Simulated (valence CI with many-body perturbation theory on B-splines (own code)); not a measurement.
## Basis-set convergence for Og⁴⁶⁺

Calculated by relativistic CI+MBPT: four valence electrons over a frozen Dirac-Fock core [Xe] 4f14, a basis of 7 s, 7 p, 8 d, 6 f, 4 g, 1 h functions for each j, with the one-electron correlation potential Σ1 (screened to all orders), the two-electron term Σ2, the three-electron term Σ3, Breit, model QED; selected single and double excitations, second order for the rest, scaled by the run's own slope (own B-spline code, finite nucleus).

The last digits are not significant, and no measured levels were compared; by estimate large intervals hold to a few tenths of a per cent, small ones and those within an open d or f shell to about a per cent. The list stops below the first excitations out of the core. Only levels of the ground parity were solved; by the run's estimate the other parity begins above the list, which can be wrong where configurations are misplaced. The start configuration was taken from a lighter ion of the sequence.

The reference run has the lowest level (5d3/2^4) J=0 and an ionisation energy of 1884.50 eV. Its largest variational space holds 16955 state functions.

Levels are named by their leading jj configuration (3d3/2^4 stands for four electrons in 3d with j = 3/2), which in mixed levels can hold well under half, so a name can repeat and another be missing. Letters in brackets count levels of one name in rising energy.

Changed runs:
A. basis 6 s, 6 p, 5 d, 5 f, 1 g
B. basis 5 s, 5 p, 4 d, 4 f

Excitation energies of the reference run in cm⁻¹, and shifts in cm⁻¹:

```
                    Level  Reference      A      B
      (5d3/2^3 5d5/2) J=1     419436   -277   -594
      (5d3/2^3 5d5/2) J=4     457268    -57   +451
      (5d3/2^3 5d5/2) J=2     466389   -120   +679
      (5d3/2^3 5d5/2) J=3     474554    -93   +800
(5d3/2^2 5d5/2^2) J=2 [a]     862597   -386   -466
(5d3/2^2 5d5/2^2) J=0 [a]     865126   -338   -762
(5d3/2^2 5d5/2^2) J=4 [a]     876402   -300   -182
(5d3/2^2 5d5/2^2) J=3 [a]     879603   -352   -139
    (5d3/2^2 5d5/2^2) J=5     892516   -214   +404
    (5d3/2^2 5d5/2^2) J=6     903968   -117   +788
    (5d3/2^2 5d5/2^2) J=1     905602   -226   +614
(5d3/2^2 5d5/2^2) J=3 [b]     912476   -163   +892
   Ionisation energy (eV)    1884.50  -0.08  -0.17
```

Time and hardware: 3 timed runs behind this needed 42 to 59 s of wall time each, on one thread of Arm Neoverse V2. The hosts were shared, so the times are rough.
